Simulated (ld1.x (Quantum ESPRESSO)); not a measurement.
**Building the ultrasoft potential for fluorine (LDA (PZ), scalar-relativistic).**

fluorine (F), ultrasoft, made with ld1.x (Quantum ESPRESSO) 7.5 (LDA (PZ), scalar-relativistic). Core [He], reference 2s2 2p5. Waves: 2s (bound): rcut 0.35, rcutus 0.50 bohr; 2s channel at -1.25 Ry: rcut 0.35, rcutus 0.50 bohr; 2p (bound): rcut 1.15, rcutus 1.50 bohr; 2p channel at 1.45 Ry: rcut 1.15, rcutus 1.50 bohr. Local part: all-electron potential smoothed inside 1.30 bohr (lloc = -2). Core correction: Bessel-smoothed model core, default radius (core density twice the valence density). Augmentation charge: PSQ, inside the norm-conserving radii.

All-electron outer shells of the reference configuration (LDA (PZ), scalar-relativistic, ld1.x):

```tsv
shell	level (eV)	outermost node (bohr)	outermost maximum (bohr)
1s	-658.96	–	0.12
2s	-29.65	0.24	0.77
2p	-11.29	–	0.71
```

**Question.** Is a potential produced?

**Answer.** No. ld1.x (Quantum ESPRESSO) 7.5 stopped with "run_pseudo: Errors in PS-KS equation": the pseudo-atom solver did not find the valence states with the expected number of nodes, which is the usual sign of a ghost state. Before that it printed "Warning: n=1, l=0 expected 0 nodes, found 1".

The run behind this lasted 0.39 s of wall time on one thread (processor not recorded).
